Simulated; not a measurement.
Gas-phase electronic energies from the program, PBE0-D4/def2-TZVP geometries. CCSD(T)/CBS adds triple-zeta CCSD(T) − MP2 to the extrapolated MP2 energy (def2 sets, frozen cores). DFT in def2-TZVPP. For Ge, Se outer-core shells are correlated without core-valence functions, which leaves a few kJ/mol of doubt a bond. Scalar relativity is left out up to krypton. Each species was taken in one conformer, which may not be the lowest.

`C=C1[Se][SiH]1[SiH3]` + `[OH][Ge][Cl]` → `[SiH3][O][Ge][Cl]` + `C=C1[SiH2][Se]1`  (cleavage of the Si–Si bond)

CCSD(T)/CBS gives -0.88 eV.

Q: Another level gave -0.91 eV. Which?
A. r2SCAN/def2-TZVPP
B. HF/def2-TZVPP
C. ωB97M-V/def2-TZVPP
D. PBE-D4/def2-TZVPP

A: C. ωB97M-V -0.91, PBE-D4 -0.60, r2SCAN -0.80, HF/def2-TZVPP -1.15 eV.

Largest T1 diagnostic among the species: 0.014.

In def2-TZVPP, CCSD(T) changes the Hartree–Fock value by +0.27 eV (the triples alone add +0.04 eV) and MP2 changes it by +0.22 eV. From PBE to PBE0 (25 % exact exchange), in def2-TZVPP and without D4, ΔE moves by −0.09 eV.

CCSD(T)/CBS has its own doubt, a few kJ/mol and more with outer-core shells, so smaller differences from it don't rank the levels.

Wall times of runs on species here (4 to 11 atoms): PBE-D4/def2-TZVPP single point (4 runs), 3 to 4.3 s each; CCSD(T)/def2-TZVPP single point (4 runs), 28 s to 5.4 min each. They ran on 2 to 4 threads of Arm Neoverse V1 or Arm Neoverse V2 (where recorded). Some hosts were shared with other jobs. The program was a development build.
